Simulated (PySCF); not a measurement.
Compound: C3H11NSi2.
Structure used (PBE0-D3(BJ)/def2-SVP), in Å, numbered top down from 1:
```
atom  x, y, z in Å
C1     2.261   -0.287   -0.136
N2     1.069    0.527   -0.131
Si3   -0.307    0.223    0.877
C4    -1.810    1.212    0.276
Si5   -2.650   -0.462   -0.090
C6    -1.124   -1.447    0.489
H7     2.765   -0.256   -1.117
H8     1.992   -1.341    0.045
H9     3.008   -0.007    0.632
H10    1.227    1.491   -0.403
H11   -0.063    0.384    2.353
H12   -2.313    1.835    1.031
H13   -1.625    1.824   -0.620
H14   -3.873   -0.710    0.736
H15   -2.997   -0.666   -1.531
H16   -1.290   -2.121    1.342
H17   -0.629   -2.012   -0.316
```

NICS is the negative of the GIAO shielding at a point without a nucleus: at the ring centre (0) and 1 Å above and below it (1); zz is the component along the ring normal. Level: GIAO CAM-B3LYP/pcSseg-1 (PySCF, non-relativistic, gas phase) on the PBE0-D3(BJ)/def2-SVP geometry, one conformer.

Ring bond lengths (Å): Si3–C4 1.897, C4–Si5 1.908, Si5–C6 1.906, C6–Si3 1.900.

What do the NICS probes read (ppm)?

| ring | type | NICS(0) | NICS(1), two faces | NICS(1)zz, two faces | rms pucker (Å) | centre to ring atoms, mean (Å) |
| --- | --- | --- | --- | --- | --- | --- |
| Si3–C4–Si5–C6 | 4-membered ring with 2 Si; formal bonds all single | -0.8 | -1.0 / -1.7 | 4.7 / 2.3 | 0.01 | 1.34 |

What can be read from them?

- Si3–C4–Si5–C6: mean NICS(1)zz 3.5 ppm, deshielded. Si3, C4, Si5, C6 have four or more neighbours, and the NICS criterion for π rings isn't applied.

At the first NICS(1) probe listed for ring Si3–C4–Si5–C6, 1 Å off the ring, how large is the induced field along the normal in 1 T applied along it?

NICSzz × B0 = 4.7 ppm × 1 T = 5 μT, along the applied field.

How do the values depend on the level or the medium?

| level | NICS(0), Si3–C4–Si5–C6 | mean NICS(1)zz, Si3–C4–Si5–C6 |
| --- | --- | --- |
| CAM-B3LYP/pcSseg-1, gas | -0.8 | 3.5 |
| PBE0/pcSseg-1, gas | -1.0 | 3.6 |

The geometry is the same throughout.

Wall times with 17 atoms in the input: PBE0/pcSseg-1 NMR shielding, 19 s; CAM-B3LYP/pcSseg-1 NMR shielding, 22 s. They ran on one thread (processor not recorded). The times give a sense of scale, and aren't a controlled comparison.
